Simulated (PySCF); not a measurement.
**Computed properties of C3H6OSi, SMILES O=C1CC[SiH2]1**

C3H6OSi, SMILES O=C1CC[SiH2]1. The structure is a stationary point at ωB97X-D3(BJ)/def2-SVP. This is a generated structure with no PubChem entry under its InChIKey; it may be hypothetical. One conformer was computed; it need not be the lowest. All values are computed for the isolated molecule unless a solvent is named; none is compared with measurement here.

**Structure.** All 27 harmonic modes at ωB97X-D3(BJ)/def2-SVP (PySCF) are real, so it is a minimum. With heavy atoms numbered as in [O:1]=[C:2]1[CH2:3][CH2:4][SiH2:5]1, the shortest bond between them is O1–C2 at 1.199 Å and the longest C2–Si5 at 1.956 Å.

**Vibrations.** The strongest infrared lines (harmonic, unscaled, degenerate partners summed) lie at 1904 cm⁻¹ (253 km/mol, C 62 %, O 38 %), 792 cm⁻¹ (125 km/mol, H 65 %, Si 19 %, C 16 %), 2259 cm⁻¹ (124 km/mol, H 96 %). The softest mode is at 57 cm⁻¹ and the zero-point energy is 50.6 kcal/mol.

**Electronic structure.** CAM-B3LYP/def2-TZVP (PySCF) places the frontier levels at -8.00 and -0.24 eV, a gap of 7.76 eV, and gives a dipole moment of 2.94 D and a mean polarisability of 62.7 bohr³. PBE/def2-TZVP (PySCF) at the same geometry gives -5.33 and -2.56 eV, so its gap is 4.99 eV narrower. An orbital gap is neither the optical nor the fundamental gap.

**Excitations.** TDA-ωB97X/def2-SVPD (PySCF) has S1 at 3.30 eV (376 nm, f = 0.002, weak); the most intense of the 10 singlets computed lies at 8.15 eV (f = 0.16). T1 (TDA) is at 2.65 eV, 0.65 eV under S1. TDA-PBE/def2-SVPD (PySCF) puts S1 at 3.11 eV. No vertical singlet excitation falls in the visible range (under 3.1 eV).

**NMR.** GIAO shifts at PBE0/pcSseg-1 (PySCF) (non-relativistic, atoms alike by connectivity averaged): ¹³C from 2.2 to 244.8 ppm against TMS; ¹H from 1.7 to 5.6 ppm against TMS; ²⁹Si at -10.1 ppm against TMS.

**Solvation.** SMD-ωB97X/6-31G* (PySCF) gives -1.7 kcal/mol in water, -3.4 kcal/mol in 1-octanol, -4.2 kcal/mol in dimethylsulfoxide (1 M in both phases, gas-phase geometry); of these solvents dimethylsulfoxide holds the molecule best.
